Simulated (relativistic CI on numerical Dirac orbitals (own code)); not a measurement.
What each ingredient does to the levels of Sg¹⁰⁵⁺

Base calculation: Dirac-Coulomb-Breit CI, KLI orbitals optimised for each configuration, model QED (radiative potential, 1s self-energy scaled to tabulated hydrogen-like ionisation energies).

CI space: 1s, 2s, 2p, 3s, 3p, 3d, 4s, 4p, 4d, 4f, 5s, 5p, 5d, 5f, 5g, 6s, 6p, 6d. Levels of other configurations are missing.

Variants: (1) QED terms removed; (2) non-relativistic limit. Shifts of the energy above 1s 2S_1/2, in eV, for the lowest level and the first level of each name with at least 55 % of one term (blank where a level changes its place among those of its configuration and J or its character, or is not in the variant):

```
     Level    Base  Δ(1)    Δ(2)
 1s 2S_1/2       0     0       0
2p 2P°_1/2  136751  +410  -22125
 2s 2S_1/2  136970  +347  -22340
2p 2P°_3/2  146094  +416  -31468
3p 2P°_1/2  165149  +431  -29290
 3s 2S_1/2  165213  +412  -29353
 3d 2D_3/2  167930  +438  -32071
3p 2P°_3/2  167936  +432  -32077
 3d 2D_5/2  168561  +437  -32702
4p 2P°_1/2  174647  +435  -31357
 4s 2S_1/2  174673  +428  -31382
 4d 2D_3/2  175798  +438  -32507
4p 2P°_3/2  175800  +435  -32510
4f 2F°_5/2  176067  +438  -32776
```

Timing: 3 timed runs behind this took 0.38 to 3.8 s of wall time each, on one thread (processor not recorded).
